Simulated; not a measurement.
Gas-phase electronic energies from the program, PBE0-D4/def2-TZVP geometries. CCSD(T)/CBS adds triple-zeta CCSD(T) − MP2 to the extrapolated MP2 energy (def2 sets, frozen cores). DFT in def2-TZVPP. For Ge, Se outer-core shells are correlated without core-valence functions, which leaves a few kJ/mol of doubt a bond. Scalar relativity is left out up to krypton. Each species was taken in one conformer, which may not be the lowest.

`C=C(C)C(C)(C)C` + `[OH][GeH2][SeH]` → `C[O][GeH2][SeH]` + `C=CC(C)(C)C`  (substitution at a C–C bond)

```tsv
species	r2SCAN energy (Eh)
`C=C(C)C(C)(C)C`	-275.08558
`[OH][GeH2][SeH]`	-4556.21166
`C[O][GeH2][SeH]`	-4595.49475
`C=CC(C)(C)C`	-235.78107
```

Question: Work out ΔE.

Answer: ΔE = (-4595.49475) + (-235.78107) − (-275.08558) − (-4556.21166) = 0.02142 Eh = +56.2 kJ/mol. CCSD(T)/CBS gives +60.0 kJ/mol.

Largest T1 diagnostic among the species: 0.011.

In def2-TZVPP, CCSD(T) changes the Hartree–Fock value by +17.8 kJ/mol (the triples alone add +2.0 kJ/mol) and MP2 changes it by +24.8 kJ/mol. The D4 term adds +5.0 kJ/mol with B3LYP and +2.9 kJ/mol with PBE0; it sums over pairs of atoms, weighted by their polarisabilities, and B3LYP, whose exchange is more repulsive, gets the larger term.

B3LYP here is the variant with VWN-RPA as its local correlation; programs differ in this.

Wall times of runs on species here (7 to 21 atoms): PBE0-D4/def2-TZVPP single point (4 runs), 4.1 to 7 s each on 2 threads, plus one NVIDIA H100 GPU for 2 of the runs; PBE0-D4/def2-TZVP vibrational analysis, 2.4 min on 2 threads. They ran on AMD EPYC 7R13 or Arm Neoverse V1. The hosts and some GPUs were shared, and the program was a development build.
